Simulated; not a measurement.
The geometry has C3v symmetry (within 0.05 Å) and had no frequency check at the DFT level, so a distortion to lower symmetry isn't ruled out.

Species: Ga13P13H30 nanodot (charge 0, multiplicity 1).

All values below come from PBE-D3(BJ)/def2-SVP run with an electronic-structure code. No frequencies were computed at this level.

Input:
```yaml
crystal:
  periodic: [false, false, false]
  atoms:
    - { symbol: Ga, position_ang: [-0.704414, -0.711367, -0.708012] }
    - { symbol: P, position_ang: [0.713787, 0.682741, 0.64377] }
    - { symbol: P, position_ang: [-2.07838, -2.075768, 0.811056] }
    - { symbol: P, position_ang: [-2.121677, 0.746828, -2.099046] }
    - { symbol: Ga, position_ang: [-0.598737, 2.155911, 2.043358] }
    - { symbol: P, position_ang: [0.727415, -2.133405, -2.123396] }
    - { symbol: Ga, position_ang: [2.180022, -0.660448, 2.020428] }
    - { symbol: Ga, position_ang: [2.129754, 2.061884, -0.743732] }
    - { symbol: Ga, position_ang: [-3.459694, -0.755019, 2.308793] }
    - { symbol: Ga, position_ang: [-3.548265, 2.226249, -0.804406] }
    - { symbol: P, position_ang: [-1.934913, 0.672698, 3.446174] }
    - { symbol: P, position_ang: [-2.007341, 3.448601, 0.549079] }
    - { symbol: Ga, position_ang: [-0.768481, -3.474386, 2.302442] }
    - { symbol: Ga, position_ang: [-0.847102, 2.222375, -3.547943] }
    - { symbol: P, position_ang: [0.686179, -1.974331, 3.435606] }
    - { symbol: P, position_ang: [0.610321, 3.409357, -2.082187] }
    - { symbol: Ga, position_ang: [2.189158, -3.5909, -0.84033] }
    - { symbol: Ga, position_ang: [2.18258, -0.860285, -3.597211] }
    - { symbol: P, position_ang: [3.445415, -2.070936, 0.513312] }
    - { symbol: P, position_ang: [3.426662, 0.541575, -2.115394] }
    - { symbol: P, position_ang: [-4.700981, 0.719459, 0.762532] }
    - { symbol: Ga, position_ang: [-0.861931, -0.892279, 4.953201] }
    - { symbol: Ga, position_ang: [-0.623523, 4.983127, -0.716585] }
    - { symbol: P, position_ang: [0.681964, -4.724333, 0.736637] }
    - { symbol: P, position_ang: [0.642971, 0.670832, -4.759401] }
    - { symbol: Ga, position_ang: [4.962415, -0.52026, -0.568948] }
    - { symbol: H, position_ang: [-2.914211, -2.901829, 0.065797] }
    - { symbol: H, position_ang: [-2.934213, -0.045629, -2.904012] }
    - { symbol: H, position_ang: [0.338402, 3.066725, 2.898631] }
    - { symbol: H, position_ang: [-0.089591, -2.9331, -2.916662] }
    - { symbol: H, position_ang: [3.104229, 0.26132, 2.878257] }
    - { symbol: H, position_ang: [3.042968, 2.957337, 0.153343] }
    - { symbol: H, position_ang: [-4.419059, -1.669764, 3.134283] }
    - { symbol: H, position_ang: [-4.532264, 3.015961, -1.725839] }
    - { symbol: H, position_ang: [-2.773803, 1.477819, 4.206656] }
    - { symbol: H, position_ang: [-2.815967, 4.211526, 1.38224] }
    - { symbol: H, position_ang: [-1.688734, -4.431196, 3.124555] }
    - { symbol: H, position_ang: [-1.784271, 3.02184, -4.508798] }
    - { symbol: H, position_ang: [1.481327, -2.82876, 4.189245] }
    - { symbol: H, position_ang: [1.408408, 4.148566, -2.946316] }
    - { symbol: H, position_ang: [2.965056, -4.582926, -1.765417] }
    - { symbol: H, position_ang: [2.959902, -1.792744, -4.581282] }
    - { symbol: H, position_ang: [4.199458, -2.886046, 1.348101] }
    - { symbol: H, position_ang: [4.170471, 1.359471, -2.956412] }
    - { symbol: H, position_ang: [-5.784753, 0.090418, 0.171085] }
    - { symbol: H, position_ang: [-5.448246, 1.559707, 1.575552] }
    - { symbol: H, position_ang: [-0.083021, -0.122899, 6.047608] }
    - { symbol: H, position_ang: [-1.949419, -1.97018, 5.287352] }
    - { symbol: H, position_ang: [0.361684, 5.660988, 0.267776] }
    - { symbol: H, position_ang: [-1.560695, 5.783489, -1.667068] }
    - { symbol: H, position_ang: [0.040971, -5.800327, 0.143655] }
    - { symbol: H, position_ang: [1.524949, -5.482654, 1.536617] }
    - { symbol: H, position_ang: [0.017502, 0.055439, -5.83199] }
    - { symbol: H, position_ang: [1.467191, 1.485161, -5.523105] }
    - { symbol: H, position_ang: [5.367113, 0.540595, 0.488089] }
    - { symbol: H, position_ang: [5.996719, -1.337401, -1.390573] }
basis:
  gaussian: { orbitals: def2-svp }
hamiltonian:
  xc: pbe
  dispersion: d3bj
relax:
  max_steps: 150
  f_tol: 0.02
scf:
  lower_state_search: "off"
```

Output:

```
Functional definition: PBE
these checks for a lower state are left out or cut short: stability, starts, cluster_reference, orbital_swaps, neighbouring_geometries, increment
9046 factors; their error is unknown
mean field evaluation 1: about -801872.5966 eV, gradient 1.1e2 eV
mean field evaluation 2: about -801848.8130 eV, gradient 1.7e2 eV
mean field evaluation 4: about -801890.7538 eV, gradient 1.2e1 eV
mean field evaluation 8: about -801891.1979 eV, gradient 1.6e0 eV
mean field evaluation 16: about -801890.8742 eV, gradient 1.4e-2 eV
mean field -801890.87423456 eV, -29468.9460869635 hartree, gradient 2.9e-6 eV, S^2 0.000000; 0 other end points of the search recorded, 0 dependent functions left out
reference -801890.87435127 eV, -29468.9460912523 hartree; 314, 314 occupied and 486, 486 virtual orbitals, 9046 factors
relax step   1: F+E_penalty+E_count = -801895.05722719 eV  Δ(F+E_penalty+E_count) = +0.000e0 eV  max|allowed force component| = 1.511e0 eV/Å  Δτ_max = 0.0000 Å  (23 SCF iters, accepted)
these checks for a lower state are left out or cut short: stability, starts, cluster_reference, orbital_swaps, neighbouring_geometries, increment
9046 factors; their error is unknown
mean field evaluation 32: about -801891.3420 eV, gradient 3.5e-3 eV
mean field -801891.34196751 eV, -29468.9632758324 hartree, gradient 2.6e-6 eV, S^2 0.000000; 0 other end points of the search recorded, 0 dependent functions left out
reference -801891.34208287 eV, -29468.9632800717 hartree; 314, 314 occupied and 486, 486 virtual orbitals, 9046 factors
relax step   2: F+E_penalty+E_count = -801895.65134448 eV  Δ(F+E_penalty+E_count) = -5.941e-1 eV  max|allowed force component| = 5.096e-1 eV/Å  Δτ_max = 0.1394 Å  (20 SCF iters, accepted)
these checks for a lower state are left out or cut short: stability, starts, cluster_reference, orbital_swaps, neighbouring_geometries, increment
9046 factors; their error is unknown
mean field -801891.46754260 eV, -29468.9678906317 hartree, gradient 1.2e-6 eV, S^2 0.000000; 0 other end points of the search recorded, 0 dependent functions left out
reference -801891.46765753 eV, -29468.9678948555 hartree; 314, 314 occupied and 486, 486 virtual orbitals, 9046 factors
relax step   3: F+E_penalty+E_count = -801895.78076974 eV  Δ(F+E_penalty+E_count) = -1.294e-1 eV  max|allowed force component| = 6.624e-2 eV/Å  Δτ_max = 0.0942 Å  (21 SCF iters, accepted)
these checks for a lower state are left out or cut short: stability, starts, cluster_reference, orbital_swaps, neighbouring_geometries, increment
9046 factors; their error is unknown
mean field -801891.48051360 eV, -29468.9683673071 hartree, gradient 1.1e-6 eV, S^2 0.000000; 0 other end points of the search recorded, 0 dependent functions left out
reference -801891.48062859 eV, -29468.9683715332 hartree; 314, 314 occupied and 486, 486 virtual orbitals, 9046 factors
relax step   4: F+E_penalty+E_count = -801895.79280824 eV  Δ(F+E_penalty+E_count) = -1.204e-2 eV  max|allowed force component| = 3.847e-2 eV/Å  Δτ_max = 0.0460 Å  (21 SCF iters, accepted)
these checks for a lower state are left out or cut short: stability, starts, cluster_reference, orbital_swaps, neighbouring_geometries, increment
9046 factors; their error is unknown
mean field -801891.51623791 eV, -29468.9696801515 hartree, gradient 1.3e-6 eV, S^2 0.000000; 0 other end points of the search recorded, 0 dependent functions left out
reference -801891.51635301 eV, -29468.9696843812 hartree; 314, 314 occupied and 486, 486 virtual orbitals, 9046 factors
relax step   5: F+E_penalty+E_count = -801895.82334573 eV  Δ(F+E_penalty+E_count) = -3.054e-2 eV  max|allowed force component| = 3.643e-2 eV/Å  Δτ_max = 0.2000 Å  (20 SCF iters, accepted)
these checks for a lower state are left out or cut short: stability, starts, cluster_reference, orbital_swaps, neighbouring_geometries, increment
9046 factors; their error is unknown
mean field -801891.52536197 eV, -29468.9700154543 hartree, gradient 1.8e-6 eV, S^2 0.000000; 0 other end points of the search recorded, 0 dependent functions left out
reference -801891.52547685 eV, -29468.9700196762 hartree; 314, 314 occupied and 486, 486 virtual orbitals, 9046 factors
relax step   6: F+E_penalty+E_count = -801895.83013562 eV  Δ(F+E_penalty+E_count) = -6.790e-3 eV  max|allowed force component| = 7.649e-2 eV/Å  Δτ_max = 0.1950 Å  (20 SCF iters, accepted)
these checks for a lower state are left out or cut short: stability, starts, cluster_reference, orbital_swaps, neighbouring_geometries, increment
9046 factors; their error is unknown
mean field evaluation 64: about -801891.8680 eV, gradient 5.4e-3 eV
mean field -801891.52640944 eV, -29468.9700539481 hartree, gradient 9.1e-7 eV, S^2 0.000000; 0 other end points of the search recorded, 0 dependent functions left out
reference -801891.52652432 eV, -29468.9700581700 hartree; 314, 314 occupied and 486, 486 virtual orbitals, 9046 factors
relax step   7: F+E_penalty+E_count = -801895.83247820 eV  Δ(F+E_penalty+E_count) = -2.343e-3 eV  max|allowed force component| = 4.571e-2 eV/Å  Δτ_max = 0.0256 Å  (21 SCF iters, accepted)
these checks for a lower state are left out or cut short: stability, starts, cluster_reference, orbital_swaps, neighbouring_geometries, increment
9046 factors; their error is unknown
mean field -801891.52780142 eV, -29468.9701051026 hartree, gradient 8.8e-7 eV, S^2 0.000000; 0 other end points of the search recorded, 0 dependent functions left out
reference -801891.52791629 eV, -29468.9701093240 hartree; 314, 314 occupied and 486, 486 virtual orbitals, 9046 factors
relax step   8: F+E_penalty+E_count = -801895.83479076 eV  Δ(F+E_penalty+E_count) = -2.313e-3 eV  max|allowed force component| = 3.428e-3 eV/Å  Δτ_max = 0.0353 Å  (21 SCF iters, accepted)
these checks for a lower state are left out or cut short: stability, starts, cluster_reference, orbital_swaps, neighbouring_geometries, increment
9046 factors; their error is unknown
mean field -801891.52844007 eV, -29468.9701285725 hartree, gradient 3.0e-6 eV, S^2 0.000000; 0 other end points of the search recorded, 0 dependent functions left out
reference -801891.52855487 eV, -29468.9701327914 hartree; 314, 314 occupied and 486, 486 virtual orbitals, 9046 factors
relax step   9: F+E_penalty+E_count = -801895.83538081 eV  Δ(F+E_penalty+E_count) = -5.900e-4 eV  max|allowed force component| = 7.636e-3 eV/Å  Δτ_max = 0.0558 Å  (19 SCF iters, accepted)
these checks for a lower state are left out or cut short: stability, starts, cluster_reference, orbital_swaps, neighbouring_geometries, increment
9046 factors; their error is unknown
mean field -801891.52847153 eV, -29468.9701297285 hartree, gradient 3.0e-6 eV, S^2 0.000000; 0 other end points of the search recorded, 0 dependent functions left out
reference -801891.52858630 eV, -29468.9701339464 hartree; 314, 314 occupied and 486, 486 virtual orbitals, 9046 factors
relax step  10: F+E_penalty+E_count = -801895.83539319 eV  Δ(F+E_penalty+E_count) = -1.239e-5 eV  max|allowed force component| = 1.131e-2 eV/Å  Δτ_max = 0.0209 Å  (21 SCF iters, accepted)
Total energy: -801895.83550797 eV, -29469.1284103983 hartree
Atom 0 at    -0.642743    -0.641795    -0.641058 Å, force    -0.001355    -0.002419    -0.004899 eV/Å
Atom 1 at     0.706919     0.706860     0.705744 Å, force    -0.006724    -0.005136    -0.000759 eV/Å
Atom 2 at    -2.012233    -2.010531     0.747186 Å, force     0.003926     0.004005     0.011307 eV/Å
Atom 3 at    -2.014247     0.745538    -2.009157 Å, force     0.004430     0.009014     0.005638 eV/Å
Atom 4 at    -0.633119     2.105026     2.104728 Å, force     0.002440     0.000994    -0.000244 eV/Å
Atom 5 at     0.744458    -2.012799    -2.009847 Å, force     0.010370     0.005750     0.005800 eV/Å
Atom 6 at     2.104841    -0.634008     2.103862 Å, force    -0.001025    -0.001471    -0.000190 eV/Å
Atom 7 at     2.103022     2.103357    -0.638342 Å, force    -0.000586     0.001065    -0.005209 eV/Å
Atom 8 at    -3.481273    -0.792034     2.195313 Å, force    -0.004716    -0.001838    -0.003058 eV/Å
Atom 9 at    -3.481584     2.195119    -0.789113 Å, force    -0.003546    -0.004056    -0.008074 eV/Å
Atom 10 at    -1.980314     0.588199     3.381523 Å, force     0.004022    -0.000884    -0.000057 eV/Å
Atom 11 at    -1.978984     3.382785     0.587869 Å, force     0.001333     0.000063    -0.002081 eV/Å
Atom 12 at    -0.794303    -3.482056     2.192965 Å, force    -0.000728    -0.004353    -0.002683 eV/Å
Atom 13 at    -0.797985     2.188639    -3.484740 Å, force    -0.002893    -0.003154    -0.003494 eV/Å
Atom 14 at     0.587929    -1.982883     3.379137 Å, force     0.001495     0.004657    -0.000687 eV/Å
Atom 15 at     0.584905     3.376629    -1.987839 Å, force     0.003084     0.000827     0.005110 eV/Å
Atom 16 at     2.193013    -3.482017    -0.790866 Å, force    -0.005366    -0.003979    -0.009194 eV/Å
Atom 17 at     2.188961    -0.796255    -3.484409 Å, force    -0.005169    -0.005809    -0.004009 eV/Å
Atom 18 at     3.381421    -1.981284     0.587249 Å, force    -0.002151     0.005705    -0.001876 eV/Å
Atom 19 at     3.377263     0.586139    -1.987661 Å, force    -0.000345     0.000565     0.008777 eV/Å
Atom 20 at    -4.651104     0.684595     0.685905 Å, force     0.005932     0.002604     0.004585 eV/Å
Atom 21 at    -0.726037    -0.728973     5.003271 Å, force    -0.001453    -0.001538    -0.001725 eV/Å
Atom 22 at    -0.729031     5.002411    -0.736151 Å, force     0.000779     0.000712    -0.000549 eV/Å
Atom 23 at     0.679318    -4.651733     0.680487 Å, force     0.002644     0.005610     0.005508 eV/Å
Atom 24 at     0.670866     0.671204    -4.653868 Å, force     0.002672     0.004580     0.002823 eV/Å
Atom 25 at     5.001213    -0.731744    -0.737082 Å, force     0.003216    -0.000593    -0.001009 eV/Å
Atom 26 at    -2.829325    -2.826588    -0.100986 Å, force     0.000239     0.001235    -0.000573 eV/Å
Atom 27 at    -2.832353    -0.103981    -2.822983 Å, force     0.000338     0.001301     0.002627 eV/Å
Atom 28 at     0.225019     3.039080     3.039740 Å, force     0.000169     0.001293     0.001915 eV/Å
Atom 29 at    -0.105362    -2.830023    -2.824215 Å, force     0.001757     0.000376     0.001501 eV/Å
Atom 30 at     3.038723     0.223226     3.039916 Å, force     0.001247    -0.000399     0.001098 eV/Å
Atom 31 at     3.038675     3.040409     0.216035 Å, force     0.000483    -0.000069    -0.001329 eV/Å
Atom 32 at    -4.486195    -1.708289     2.988596 Å, force     0.000244    -0.000210     0.001143 eV/Å
Atom 33 at    -4.486495     2.987515    -1.706230 Å, force    -0.000171     0.001412     0.000450 eV/Å
Atom 34 at    -2.851313     1.416191     4.162753 Å, force    -0.001286    -0.001302    -0.001787 eV/Å
Atom 35 at    -2.848796     4.165656     1.415614 Å, force    -0.001719    -0.002675    -0.001841 eV/Å
Atom 36 at    -1.710194    -4.487157     2.986421 Å, force    -0.000580     0.000591     0.001148 eV/Å
Atom 37 at    -1.715080     2.980669    -4.489951 Å, force     0.000247     0.000985     0.001030 eV/Å
Atom 38 at     1.416464    -2.855112     4.158374 Å, force    -0.001354    -0.001172    -0.000569 eV/Å
Atom 39 at     1.413436     4.154822    -2.861032 Å, force    -0.001934    -0.000534    -0.001171 eV/Å
Atom 40 at     2.984684    -4.487021    -1.708551 Å, force     0.001703     0.000541     0.000616 eV/Å
Atom 41 at     2.980505    -1.714048    -4.489376 Å, force     0.001403     0.000452     0.001062 eV/Å
Atom 42 at     4.162261    -2.852125     1.415776 Å, force     0.000050    -0.000759    -0.003390 eV/Å
Atom 43 at     4.155192     1.415139    -2.860647 Å, force     0.000713    -0.003542    -0.000440 eV/Å
Atom 44 at    -5.620032    -0.059712    -0.060029 Å, force    -0.002981    -0.002781    -0.002789 eV/Å
Atom 45 at    -5.561680     1.464647     1.466333 Å, force    -0.003719     0.001763     0.003021 eV/Å
Atom 46 at     0.246878     0.242094     5.777149 Å, force     0.001160     0.001433     0.000932 eV/Å
Atom 47 at    -1.734598    -1.737407     5.686142 Å, force    -0.002145    -0.000909     0.001701 eV/Å
Atom 48 at     0.244543     5.781889     0.230250 Å, force    -0.001317    -0.001774    -0.000680 eV/Å
Atom 49 at    -1.741098     5.680116    -1.744842 Å, force    -0.001209     0.001182     0.000716 eV/Å
Atom 50 at    -0.068263    -5.614783    -0.069771 Å, force    -0.002771    -0.003221    -0.002259 eV/Å
Atom 51 at     1.455684    -5.568418     1.457460 Å, force     0.001594    -0.003459     0.003168 eV/Å
Atom 52 at    -0.082768    -0.083877    -5.608537 Å, force    -0.001575    -0.000935    -0.002387 eV/Å
Atom 53 at     1.441905     1.443081    -5.579480 Å, force     0.001610     0.001628    -0.001627 eV/Å
Atom 54 at     5.784091     0.239148     0.229251 Å, force    -0.002556    -0.000917    -0.000716 eV/Å
Atom 55 at     5.675626    -1.744702    -1.747119 Å, force     0.002075    -0.000456    -0.000323 eV/Å
Dipole moment:    -1.106024    -1.104210    -1.099817 e Å
Checks for a lower state left out: stability, starts, cluster_reference, orbital_swaps, neighbouring_geometries, increment
```

Cost: very roughly 30 core-minutes.
